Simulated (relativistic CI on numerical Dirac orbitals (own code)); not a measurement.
Radial Dirac CI calculation of Au IV.

Command:

```sh
python run_levels.py task.json out
```

Input:

```
atom Au  Z=79  charge=3  electrons=76
nucleus A=197  rms_radius_fm=5.4371
hamiltonian dirac-coulomb  breit=on  qed=on  c_scale=1
orbitals kli  potential=per-configuration
slater_scale 1
correlation none
mixing on
grid step=0.0125 r_max=50.3
scf mixing=0.4 start=green max_iterations=20 tolerance=2e-08 node_fill=0.05
configurations
  [Xe] 4f14 5d8
end
```

Output:

```
SCF 1: [Xe] 4f14 5d8
 iter      energy (Ha)   residual   last orbital (Ha)
    1    -18972.371082   3.93e+00     -4.53519
    2    -19029.064058   1.03e+00     -2.35971
    3    -19032.940710   2.51e-01     -1.72886
    4    -19033.280003   1.76e-01     -1.77439
    5    -19033.342840   2.16e-02     -1.68765
    6    -19033.346663   2.65e-03     -1.70553
    7    -19033.348083   6.28e-03     -1.70488
    8    -19033.347240   1.07e-03     -1.70147
    9    -19033.347317   5.73e-04     -1.70158
   10    -19033.347396   5.31e-06     -1.70177
   11    -19033.347396   6.35e-08     -1.70177
   12    -19033.347396   1.36e-08     -1.70177
orbital energies (Ha): 4d5/2 -13.3195  4f5/2 -4.6716  4f7/2 -4.5322  5s -5.5217  5p1/2 -4.1852  5p3/2 -3.5783  5d3/2 -1.7687  5d5/2 -1.7018
configuration averages (Ha): Dirac-Coulomb, Breit, QED
  5d8                         -19033.347396   21.653092   14.830505
levels: no., configuration, term, J, E (cm-1), weight
   1 5d8                    3F   4                0.0  0.96
   2 5d8                    1D   2             9226.3  0.47
   3 5d8                    3F   3            11496.9  1.00
   4 5d8                    3P   2            19818.7  0.53
   5 5d8                    3P   0            22966.1  0.86
   6 5d8                    3P   1            25540.8  1.00
   7 5d8                    1G   4            28717.8  0.96
   8 5d8                    1D   2            31801.2  0.53
   9 5d8                    1S   0            61578.7  0.86
lowest total energy -18996.945241 Ha
end: converged
```

Against the reference input this run has: iteration limit 20. The reference run ends at -18996.945241 Ha with Breit and QED terms. The change (iteration limit 20) leaves the energy and the levels as they were.

With so few configurations and no correlation, terms lie too far apart (by 10 to 50 % or more near neutrality), their order can be wrong, and levels of other configurations are missing.
